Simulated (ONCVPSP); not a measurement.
**How hard is this protactinium ONCV potential?**

| Property | Result |
| --- | --- |
| Element | Pa |
| Generator | ONCVPSP 4.0.1 |
| Type | optimised norm-conserving Vanderbilt (ONCV) |
| Functional | PBE |
| Relativity | scalar-relativistic |
| Frozen core | [Xe] 4f14 |
| Valence charge | 23 |
| Reference configuration | 5d10 5f2 6s2 6p6 6d1 7s1 (charge +1) |
| Partial waves | 6s+7s: rc 2.25 bohr, ncon 4, nbas 8, qcut 5.7 1/bohr, 2 projectors; 6p: rc 2.05 bohr, ncon 4, nbas 9, qcut 4.7 1/bohr, 2 projectors, debl 3.5 Ha; 5d+6d: rc 1.80 bohr, ncon 4, nbas 9, qcut 8.6 1/bohr, 2 projectors; 5f: rc 1.30 bohr, ncon 5, nbas 8, qcut 7.8 1/bohr, 2 projectors, debl 3 Ha |
| Local potential | polynomial inside 1.15 bohr (lpopt 5, dvloc0 0 Ha) |
| Core correction | none |

For each optimised wave give the share of its norm inside rc, the residual kinetic energy above qcut (Ha) and the cutoffs (Ha) for errors of 10, 1, 0.1 and 0.01 mHa per electron.

```
         wave  norm inside rc  residual KE  10 mHa  1 mHa  0.1 mHa  0.01 mHa
           6s           0.929      1.2e-06     8.8   11.3     13.2      14.8
           7s           0.075      1.6e-06     7.5   10.7     13.0      14.9
           6p           0.663      6.0e-04     7.0   10.3     42.2      65.7
p projector 2           0.107      3.7e-03     9.8   15.9     64.5      81.2
           5d           0.989      7.4e-06    25.8   30.1     33.4      37.5
           6d           0.116      9.7e-06    23.1   28.9     33.1      38.3
           5f           0.435      5.5e-02    62.6  133.4    153.6     167.9
f projector 2           0.072      4.2e-02    37.2   62.0    118.2     190.0
```

The occupied waves need 133 Ha and 154 Ha for 1 and 0.1 mHa. Note: ghosts flagged at negative energy: s at -295.3 eV, p at -24.4 eV; no localised positive-energy state flagged. A true bound ghost makes a file unfit for plane-wave use.

Run time: the ONCVPSP run behind this took 7.7 s of wall time on one thread (processor not recorded).
